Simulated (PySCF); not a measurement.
**Electric field gradients of `InChI=1S/C2H7As.Al.3H/c1-2-3;;;;/h2-3H2,1H3;;;;`**

Numbering as in the mapped SMILES `[CH3:1][CH2:2][AsH2+:3][AlH3-:4]`. Each H is labelled by its parent atom.

Calculated values (PySCF 2.14.0): field gradients with picture change, PBE0/pcJ-1 (dyall-v2z on As, pcJ-1 with s functions decontracted on Al), spin–orbit X2C-1e with SNSO screening, isolated molecule, Gaussian nuclear model, PBE0-D3(BJ)/def2-SVP geometry.

Quadrupole moments (barn): 75As 0.314, 27Al 0.1466.

(1) Give Vzz, the asymmetry η and eQq/h.

(2) Where would the pure NQR of 75As at As3 lie?

(3) What do the heavy atoms' gradients become without picture change, and without relativity?

Results:

(1) 
```tsv
nucleus	atoms	Vzz (au)	η	eQq/h (MHz)
75As	As3	-2.283	0.05	-168.5
27Al	Al4	0.958	0.04	33.0
```

(2) I = 3/2: ν = ½|eQq/h|(1 + η²/3)^½ = 84 MHz, an estimate for the free molecule; solids mostly lie some per cent lower.

(3) 
```
atoms  with picture change  without  non-relativistic
  As3               -2.283   -2.354            -2.224
```

Vzz in au. Without picture change the untransformed operator acts on decoupled orbitals, whose amplitude near the nucleus is too large.

Run times: of two timed runs behind this (inputs of 14 atoms), the shorter needed 1.7 min of wall time and the longer 5.2 min, on one thread of Arm Neoverse N1. The hosts were shared with other jobs, which can slow a run.
